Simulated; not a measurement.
The uranium ion U3+, configuration [Rn] 5f2.5 6d0.5 (fractional occupations, a model configuration). Calculated with a radial shooting solver on a logarithmic mesh with Libxc functionals: Dirac Kohn-Sham, OLYP, spin-unpolarised, spherical densities, finite nucleus; open shells are shared between the two j in proportion to 2j + 1; Fermi nuclear charge, rms radius 5.8571 fm.

Radial electron density D(r) = 4 pi r^2 rho(r):

r (bohr)  D(r) (e/bohr)
0.000741          15.32
0.001012          23.28
0.001372          34.30
0.001859          49.31
0.00252           68.60
0.003443          91.99
0.004666          115.5
0.006323          134.4
0.008639          142.7
0.01171           137.4
0.01587           126.8
0.0215            129.0
0.02938           154.3
0.03982           177.4
0.05396           165.1
0.07372           143.7
0.09991           164.0
0.1354            164.0
0.1835            113.9
0.2507            116.9
0.3398            113.7
0.4605            59.85
0.6291            39.87
0.8526            29.29
1.155             15.56
1.566             9.520
2.139             4.181
2.899            0.9299
3.929            0.1201
5.368          0.008217
7.275         0.0002061

D(r) has 4 maxima, at r = 0.00885, 0.0421, 0.117, 0.292 bohr, and minima at 0.0180, 0.0743, 0.209 bohr, inside which lie 2.07, 10.91, 30.17 electrons.

The calculation behind this took 0.22 s on one thread (processor not recorded).
